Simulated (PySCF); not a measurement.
## How the electrostatic solvation energy scales with the dielectric constant

System: F3Hf (SMILES [F][Hf+]([F])[F]), charge +1, singlet, geometry from GFN2-xTB (such geometries of metal compounds can be far from the true shape) (the multiplicity is a formal guess) (core potentials on Hf). Level: PySCF with HF/def2-SVP. Sums are taken with unrounded values, so a last digit can differ.

IEF-PCM at a fixed geometry gives E(solvent) - E(gas) = -91.30 kcal/mol in tetrahydrofuran (ε = 7.4257). Other solvents: chloroform (ε = 4.7113), n-hexane (ε = 1.8819).

Estimate the other solvents by scaling with f(ε) = 1 - 1/ε (Born, for a charge).

f = 0.8653 for tetrahydrofuran; each estimate is -91.30 × f(ε)/0.8653.
| solvent | f(ε) | estimate (kcal/mol) | IEF-PCM run (kcal/mol) |
|---|---|---|---|
| chloroform | 0.7877 | -83.11 | -81.74 |
| n-hexane | 0.4686 | -49.44 | -45.83 |
A sphere with this energy has the Born radius q²f/(2|ΔE|) = 1.57 Å. Cavity and dispersion terms are in neither column.
